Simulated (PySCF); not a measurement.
Al(H)(F)2(NH3) (AlF2H4N), SMILES N.[F][AlH][F] (of its parts, which are bonded in the computed structure), neutral, multiplicity 1.

Coordinates come from a TPSSh-D3(BJ)/def2-SVP optimisation.

These are B3LYP/def2-TZVPD (PySCF) values and carry that method's errors.

Symmetry labels are those of the subgroup Cs that the program uses (full group Cs).

Computed valence orbital energies around the gap with their symmetry:
| orbital | symmetry | energy (eV) |
|---|---|---|
| HOMO−7 | A' | -12.94 |
| HOMO−6 | A' | -11.47 |
| HOMO−5 | A" | -11.23 |
| HOMO−4 | A' | -10.69 |
| HOMO−3 | A" | -10.24 |
| HOMO−2 | A' | -10.21 |
| HOMO−1 | A" | -10.03 |
| HOMO | A' | -8.40 |
| LUMO | A' | -1.11 |
| LUMO+1 | A' | 0.36 |
| LUMO+2 | A" | 0.66 |
| LUMO+3 | A' | 0.82 |
